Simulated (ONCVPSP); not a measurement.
# What one change does to a pseudopotential (nobelium, ONCV)

```json
{
  "Element": "No (Z = 102)",
  "Generator": "ONCVPSP 4.0.1",
  "Type": "optimised norm-conserving Vanderbilt (ONCV)",
  "Functional": "LDA (Perdew-Wang 92)",
  "Relativity": "scalar-relativistic",
  "Frozen core": "[Xe] 4f14 5d10 5f14",
  "Valence charge": "10",
  "Reference configuration": "6s2 6p6 7s1 7p1",
  "Partial waves": "6s+7s: rc 1.85 bohr, ncon 4, nbas 8, qcut 5 1/bohr, 2 projectors; 6p+7p: rc 2.70 bohr, ncon 5, nbas 9, qcut 5.4 1/bohr, 2 projectors; d scattering state at 0.12 Ha: rc 2.85 bohr, ncon 4, nbas 7, qcut 3.9 1/bohr, 2 projectors, debl 3.9 Ha",
  "Local potential": "polynomial inside 1.75 bohr (lpopt 4, dvloc0 6 Ha)",
  "Core correction": "Teter function, fcfact 4.75, rcfact 1.15"
}
```

In the d channel the program set the typed energies aside and used 0.050, 3.950 Ha.

Change: p: rc 2.26.

Cutoffs: the cutoffs (Ha) at which the residual kinetic energy of the hardest occupied pseudo-wave falls to 1 and 0.1 mHa per electron; they do not see the model core or the augmentation charge, which bear on the density cutoff. Errors are all-electron minus pseudo energies relative to the spin-unpolarised reference configuration.

**Question.** How do hardness, ghosts and transferability respond?

**Answer.** The potential gets neither clearly harder nor softer (12 Ha and 46 Ha → 12 Ha and 46 Ha); the s channel sets the loose cutoff, while the largest relative change is in p, which becomes harder; the errors of the 4 common tests hardly move; neither file shows a bound ghost.

| quantity | base | changed |
| --- | --- | --- |
| cutoff, loose | 12 Ha | 12 Ha |
| cutoff, tight | 46 Ha | 46 Ha |
| loose cutoff by channel | s 12 Ha, p 7.1 Ha | s 12 Ha, p 8.7 Ha |
| bound ghosts | none | none |
| GHOST(+) flags under 300 eV | none | none |
| error for 6s2 6p6 7s2 7p0, meV [ΔE -3.69 eV] | +6.0 | +5.9 |
| error for 6s2 6p6 7s1 7p0, meV [ΔE 3.47 eV] | +1.4 | +1.4 |
| error for 6s2 6p6 7s0 7p0, meV [ΔE 16.67 eV] | +37 | +37 |
| error for 6s2 6p6 6d1 7s1 7p0, meV [ΔE 0.23 eV] | -7.0 | -6.9 |
| s: phases at 1.88 bohr within 0.05 rad from the reference energy up to (Ha; the scan ends near 5) | to the end of the scan | to the end of the scan |
| d: phases at 2.89 bohr within 0.05 rad from the reference energy up to (Ha; the scan ends near 5) | to the end of the scan | to the end of the scan |
| rms error of d²Exc/dni dnj with the model core, mHa | 4.81 | 4.67 |

Time and hardware: of two timed runs behind this, the shorter took 8.3 s of wall time and the longer 9.2 s, on one thread (processor not recorded).
